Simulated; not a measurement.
Reaction (formal exchange of groups at a Te–B bond): `CB[TeH]` + `CC[SiH3]` → `CC([SiH3])[TeH]` + `BC`

Gas-phase electronic energies from the program, PBE0-D4/def2-TZVP geometries. CCSD(T)/CBS adds triple-zeta CCSD(T) − MP2 to the extrapolated MP2 energy (def2 sets, frozen cores). This one scheme is used for every species. DFT in def2-TZVPP. Elements past krypton have def2 core potentials. For Te outer-core shells are correlated without core-valence functions, which leaves a few kJ/mol of doubt a bond.

`CB[TeH]`:

```xyz
8

C    -0.700   -0.654    0.017
B     0.465    0.124   -0.657
Te    1.618    1.651    0.257
H    -1.611   -0.525   -0.581
H    -0.486   -1.729   -0.019
H    -0.920   -0.377    1.048
H     0.801   -0.098   -1.784
H     0.833    1.608    1.719
```

`CC[SiH3]`:

```xyz
11

C    -1.280    0.571    0.233
C    -0.369   -0.526   -0.311
Si    1.454   -0.194   -0.016
H    -2.334    0.348    0.045
H    -1.061    1.537   -0.229
H    -1.158    0.691    1.313
H    -0.521   -0.651   -1.389
H    -0.617   -1.491    0.143
H     1.730   -0.075    1.443
H     1.861    1.082   -0.666
H     2.294   -1.293   -0.566
```

`CC([SiH3])[TeH]`:

Z-matrix (Å, degrees):
```
C
C 1 1.523
H 1 1.094 2 110.3
H 1 1.094 2 112.0 3 -119.6
H 1 1.094 2 111.6 3 119.4
Si 2 1.876 1 112.9 3 -60.9
Te 2 2.167 1 108.1 3 178.3
H 2 1.092 1 110.2 3 63.2
H 6 1.486 2 109.3 1 -56.5
H 6 1.493 2 109.7 1 62.7
H 6 1.486 2 110.7 1 -177.6
H 7 1.658 2 94.4 1 178.2
```

`BC`:

Cartesian coordinates in Å:
```
B -0.569 -0.428 -0.515
C 0.492 0.287 0.356
H -0.949 0.056 -1.544
H -1.082 -1.447 -0.148
H 1.168 0.951 -0.186
H -0.113 0.944 1.007
H 1.054 -0.361 1.031
```

Is it downhill or uphill in electronic energy at CCSD(T)/CBS, and by how much? (An estimate is asked.)

The program gave: Uphill: ΔE = +107.2 kJ/mol.

What do these levels give: r2SCAN-D4, HF/def2-TZVPP, MP2/def2-TZVPP, CCSD/def2-TZVPP, HF/CBS(def2), CCSD/CBS(def2)? (Best estimate.)

The calculation gave: r2SCAN-D4 119.2, HF/def2-TZVPP 111.8, MP2/def2-TZVPP 107.4, CCSD/def2-TZVPP 110.7, HF/CBS(def2) 110.7, CCSD/CBS(def2) 107.3 kJ/mol.

Largest T1 diagnostic among the species: 0.013.

The D4 term adds −8.5 kJ/mol with B3LYP and −4.5 kJ/mol with PBE0; it sums over pairs of atoms, weighted by their polarisabilities, and B3LYP, whose exchange is more repulsive, gets the larger term.

B3LYP here is the variant with VWN-RPA as its local correlation; programs differ in this.

Wall-clock times of runs on species here (7 to 12 atoms): PBE0-D4/def2-TZVPP single point (4 runs), 1.3 to 3.6 s each on 2 to 4 threads; r2SCAN-D4/def2-TZVPP single point (4 runs), 1.9 to 6 s each on 2 to 4 threads; PBE0-D4/def2-TZVP relaxation (4 runs), 12 to 39 s each on 2 to 4 threads; CCSD(T)/def2-TZVPP single point (4 runs), 7 s to 4.4 min each on 2 to 4 threads; PBE0-D4/def2-TZVP vibrational analysis (3 runs), 38 s to 1.7 min each on 2 threads. They ran on Arm Neoverse V1 or Intel Xeon 6975P-C (where recorded). Some hosts were shared, so the times are rough. The program was a development build.
